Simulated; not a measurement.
Input:

```yaml
crystal:
  periodic: [false, false, false]
  atoms:
    - { symbol: Ta, position_ang: [0.0, 0.0, 0.0] }
    - { symbol: "N", position_ang: [2.51, 0.0, 0.0] }
    - { symbol: H, position_ang: [3.04, -0.5118, 0.762] }
    - { symbol: H, position_ang: [3.04, 0.5118, -0.762] }
    - { symbol: F, position_ang: [0.0, 0.0, 1.93] }
    - { symbol: F, position_ang: [0.0, 0.0, -1.93] }
    - { symbol: F, position_ang: [-0.965, 1.6714, 0.0] }
    - { symbol: O, position_ang: [-1.01, -1.7493, 0.0] }
    - { symbol: H, position_ang: [-1.6563, -1.7655, 0.776] }
    - { symbol: Br, position_ang: [0.9302, -2.3695, 1.4909] }
    - { symbol: H, position_ang: [2.2528, -1.1603, 0.7301] }
basis:
  gaussian: { orbitals: def2-SVP }
hamiltonian:
  xc: pbe
relax:
  f_tol: 0.15
  max_steps: 25
  restrain:
    - { distance: [0, 9], at: 3.85, k: 30.0 }
    - { distance: [10, 1], at: 2.26, k: 30.0 }
    - { distance: [0, 1], at: 2.16, k: 30.0 }
    - { distance: [10, 9], at: 1.55, k: 30.0 }
```

Launched with:

```bash
$ dft run input.yaml --threads 4 --pin off --max-ram 5120MiB --backend cpu --events-out ev --progress --plain --runs-dir out
```

Hardware: 4 threads of Arm Neoverse V2 (shared host).

Task: Roughly how long does this run take, and how much memory?

Result: 36 s, with a peak of 0.25 GiB, for 15 ionic steps.
